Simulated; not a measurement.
One change: `C[Se]B(C)F` becomes `BB(C)F`.

PBE0-D4/def2-TZVP geometries, multiplicity 1. Each molecule was computed in one conformer, which needn't be the lowest.

Scalar relativity is left out up to krypton. Spin–orbit coupling is left out; it splits and shifts lone-pair levels of the heavy atoms by tenths of an eV.

| property | `C[Se]B(C)F` |
| --- | --- |
| size of the dipole moment (B3LYP/def2-TZVPP) / D | 2.53 |
| HOMO–LUMO gap (PBE/def2-TZVPP) / eV | 4.72 |
| HOMO–LUMO gap (B3LYP/def2-TZVPP) / eV | 6.33 |
| LUMO energy (PBE/def2-TZVPP) / eV | -1.15 |
| HOMO–LUMO gap (ωB97M-V/def2-TZVPP) / eV | 10.89 |
| ideal-gas entropy at 298 K and 1 bar (rigid rotor, harmonic PBE0-D4/def2-TZVP) / J/(mol·K) | 370 |

Question: Give the same properties after the change, and the shifts. (An estimate is asked.)

Answer: the program gave:
| property | `BB(C)F` | shift |
| --- | --- | --- |
| size of the dipole moment (B3LYP/def2-TZVPP) / D | 1.16 | -1.37 |
| HOMO–LUMO gap (PBE/def2-TZVPP) / eV | 3.59 | -1.13 |
| HOMO–LUMO gap (B3LYP/def2-TZVPP) / eV | 5.64 | -0.69 |
| LUMO energy (PBE/def2-TZVPP) / eV | -3.00 | -1.85 |
| HOMO–LUMO gap (ωB97M-V/def2-TZVPP) / eV | 10.30 | -0.59 |
| ideal-gas entropy at 298 K and 1 bar (rigid rotor, harmonic PBE0-D4/def2-TZVP) / J/(mol·K) | 316 | -54 |

With PBE0 the HOMO falls by 1.04 eV and the LUMO falls by 1.74 eV, so the gap narrows by about 0.70 eV. PBE moves the HOMO by -0.73 eV and ωB97M-V by -1.19 eV. The zero-point energy changes by -50.1 kJ/mol with -6 modes. Dipoles are sizes alone; their direction can turn. Modes under 60 cm⁻¹, often nearly free rotors, make the harmonic entropy too high.

B3LYP here is the variant with VWN-RPA as its local correlation; programs differ in this.

Positive LUMOs are unbound, so they and the gaps depend on the basis.

Wall times of runs on species here (9 to 11 atoms): PBE0-D4/def2-TZVPP single point (2 runs), 2 to 6 s each; B97M-V/def2-TZVPP single point (2 runs), 5.5 to 18 s each; wB97M-V/def2-TZVPP single point (2 runs), 7 to 22 s each; PBE0-D4/def2-TZVP relaxation (2 runs), 20 to 46 s each; PBE0-D4/def2-TZVP vibrational analysis (2 runs), 75 s to 5.4 min each. They ran on 2 to 4 threads of AMD EPYC 7B13 (where recorded). Some hosts were shared with other jobs. The program was a development build.
